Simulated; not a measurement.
Consider the ligand exchange at a Y–F bond: `[CH3][Y]([CH3])[F]` + NH₃ → `[CH3][Y]([CH3])[NH2]` + H–F.

Calculated with an electronic-structure code (gas phase, PBE0-D4/def2-TZVP geometries, no zero-point term in ΔE). CBS: MP2 limit from def2 TZ/QZ plus the TZ coupled-cluster correction, frozen cores. This one scheme is used for every species. Functionals use def2-TZVPP. def2 core potentials past Kr. For Y outer-core shells are correlated without core-valence functions, which leaves a few kJ/mol of doubt a bond. One conformer a species, not always the lowest.

CCSD(T)/CBS gives +1.36 eV.

(1) Another level gave +1.53 eV. Which?
A. BLYP/def2-TZVPP
B. r2SCAN/def2-TZVPP
C. RPA@PBE/def2-TZVPP
D. revPBE-D4/def2-TZVPP

Largest T1 diagnostic among the species: 0.013.

Results:

(1) A. BLYP 1.53, r2SCAN 1.49, revPBE-D4 1.43, RPA@PBE/def2-TZVPP 1.30 eV.

At CCSD(T), def2-SVP lies +0.17 eV from the extrapolated value and def2-TZVPP −0.05 eV. From BLYP to BHLYP (50 % exact exchange), in def2-TZVPP and without D4, ΔE moves by −0.06 eV.

CCSD(T)/CBS has its own doubt, a few kJ/mol and more with outer-core shells, so smaller differences from it don't rank the levels.

Wall times of runs on species here (2 to 12 atoms): revPBE-D4/def2-TZVPP single point (4 runs), 0.15 to 2.4 s each; PBE0-D4/def2-TZVP vibrational analysis (4 runs), 1.2 s to 2.2 min each. They ran on 2 to 4 threads of various AMD EPYC, Arm Neoverse and Intel Xeon processors (where recorded). Some hosts were shared, and the program was a development build.
